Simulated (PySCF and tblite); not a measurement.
Results of a calculation; reference values are marked as such.
System: C₈H₇Cl, numbered as in [Cl:1][C@:2]12[CH:3]=[CH:4][C@@H:5]3[C@H:6]([CH:7]=[CH:8]1)[C@H:9]23.

Motion: Cope rearrangement (breaking C5–C6, making C3–C8). GFN2-xTB gives an electronic barrier of 6.8 kcal/mol and a reaction energy of 0.2 kcal/mol.

PBE/pcSseg-1 + D3(BJ), IEF-PCM acetone on B3LYP-D3(BJ)/def2-SVP geometries gives 2.5 kcal/mol and k(298 K) = 3.4×10¹¹ s⁻¹.

Task: What does PBE0/6-31++G** + D3(BJ) give on B3LYP-D3(BJ)/def2-SVP geometries?

Result: A barrier of 6.1 kcal/mol, 3.6 above the first DFT barrier (from unrounded values), a reaction energy of 1.3 kcal/mol and, with GFN2-xTB thermal terms, ΔG‡(298 K) = 5.3 kcal/mol and k = 8.3×10⁸ s⁻¹ (1 equivalent path).

Programs: tblite and PySCF.

Cost: the run behind this (16 atoms in its input) took 5.2 min of wall time on one thread of AMD EPYC 9R45, with a peak memory of 0.95 GiB. The host was shared with other jobs, which can slow a run.
